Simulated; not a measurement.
All-electron atom: neutral flerovium in [Rn] 5f14 6d10 7s2 7p2 (a chosen configuration; the ground configuration is not known). All-electron calculation, scalar-relativistic Kohn-Sham, SCAN, spin-unpolarised, spherical densities, finite nucleus; meta-GGA in the generalised Kohn-Sham scheme; Fermi nuclear charge, rms radius 6.1 fm (estimated from 0.836 A^(1/3) + 0.57 fm). Program: a radial shooting solver on a logarithmic mesh with Libxc functionals.

Unscreened Slater integrals over Kohn-Sham orbitals (hartree).

\begin{tabular}{lr}
integral & value \\ \hline
F0(7p,7p) & 0.26039 \\
F2(7p,7p) & 0.13809 \\
F0(7p,7s) & 0.30761 \\
G1(7p,7s) & 0.14565 \\
F0(7p,6d) & 0.32518 \\
F2(7p,6d) & 0.10365 \\
G1(7p,6d) & 0.046684 \\
G3(7p,6d) & 0.036480 \\
F0(7p,6p) & 0.33490 \\
F2(7p,6p) & 0.071035 \\
G0(7p,6p) & 0.0099935 \\
G2(7p,6p) & 0.013959 \\
F0(7s,7s) & 0.40967 \\
F0(7s,6d) & 0.46656 \\
G2(7s,6d) & 0.15495 \\
F0(7s,6p) & 0.49856 \\
G1(7s,6p) & 0.057306 \\
F0(6d,6d) & 0.58476 \\
F2(6d,6d) & 0.31151 \\
F4(6d,6d) & 0.20939 \\
F0(6d,6p) & 0.66732 \\
F2(6d,6p) & 0.33217 \\
G1(6d,6p) & 0.37561 \\
G3(6d,6p) & 0.23778 \\
F0(6p,6p) & 0.81091 \\
F2(6p,6p) & 0.44654 \\
\end{tabular}

Derived for the open shells (J is the average intra-shell exchange parameter used in DFT+U). 7p: J = F2/5 = 0.02762 hartree.

The calculation behind this needed 0.18 s of wall time on one thread (processor not recorded).
